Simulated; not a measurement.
The gradient vanishes at this geometry of BF4, reached from a start meant as BF4, here in pieces BF3 + F (point group C2v).

```xyz
5

B     -0.7108     0.0000     0.0000
F      2.7503     0.0000     0.0000
F     -0.0523     1.1343     0.0000
F     -2.0211     0.0000     0.0000
F     -0.0523    -1.1343     0.0000
```
Charge 0, spin multiplicity 2.

Task: Is this stationary point a minimum or a saddle point for PBE0-D3(BJ)/def2-TZVP, unrestricted? Give the evidence from the Hessian.

Result: First-order saddle, 103i cm⁻¹ (smaller imaginary values count as noise). Modes (cm⁻¹): 103i, 10i, 46, 474, 476, 687, 897, 1421, 1490. The lowest imaginary mode moves mainly F3, F5, F2, F4. Stepping along it and relaxing lowers the energy by 0.28 kcal/mol: the bonds are kept (pieces BF3 + F), in a shape that is trigonal planar (that point against this one: another conformation or arrangement), and the point group is then Cs (very flat minimum (lowest mode 8i cm⁻¹; its symmetry is not resolved)). The finite-difference Hessian keeps the D3 coordination weights fixed. Another start of this set ends 0.56 kcal/mol lower than the final point (BF3 + F, closest contact B···F 2.77 Å; Cs). At the final point <S²> = 0.75. Which piece holds the spin is not read from the run. At the end point: Distances between the pieces and their soft modes are only loosely converged.
